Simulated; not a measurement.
Reactions of C$_{2}$H$_{7}$FOSi, SMILES `CO[SiH2]CF`.

Gas-phase electronic energies from the program, PBE0-D4/def2-TZVP geometries. CCSD(T)/CBS is the MP2 limit (def2-TZVPP, def2-QZVPP) plus CCSD(T) − MP2 in def2-TZVPP, frozen cores. This one scheme is used for every species. DFT in def2-TZVPP. For Br, Ge, Se outer-core shells are correlated without core-valence functions, which leaves a few kJ/mol of doubt a bond. Scalar relativity is left out up to krypton. Each species was taken in one conformer, which may not be the lowest.

| reaction | MP2/CBS(def2) (kcal/mol) | PBE0-D4 (kcal/mol) | ωB97X-V (kcal/mol) |
| --- | --- | --- | --- |
| `CO[SiH2]CF` + `[BH2][AlH2]` → `CO[SiH2][BH][AlH2]` + `CF` | -1.4 | -4.0 | -1.4 |
| `CO[SiH2]CF` + `N[SiH2][SeH]` → `CO[SiH2][SeH]` + `N[SiH2]CF` | 1.7 | 1.9 | 1.8 |
| `CO[SiH2]CF` + `[SiH3]S` → `CO[SiH2]S[SiH3]` + `CF` | -24.8 | -23.0 | -21.4 |
| `CO[SiH2]CF` + `[F][GeH2][Br]` → `CO[SiH2]F` + `F[CH2][GeH2][Br]` | -23.0 | -20.1 | -19.7 |
| `CO[SiH2]CF` + `NCF` → `FCNCF` + `CO[SiH3]` | 4.5 | 3.8 | 3.5 |

Problem. Give the CCSD(T)/CBS values in the same order. (Best estimate.)

Solution. The program gave: -2.2, 1.7, -22.8, -22.2, 4.5 kcal/mol.

Largest T1 diagnostic: 0.013, for `CO[SiH2][BH][AlH2]`.

Wall-clock times of runs on species here (5 to 13 atoms): PBE0-D4/def2-TZVPP single point (15 runs), 0.55 to 4.9 s each on 2 to 4 threads; CCSD(T)/def2-QZVPP single point (2 runs), 16 s to 3.7 min each on 2 threads. They ran on various AMD EPYC, Arm Neoverse and Intel Xeon processors (where recorded). Some hosts were shared, so the times are rough. The program was a development build.
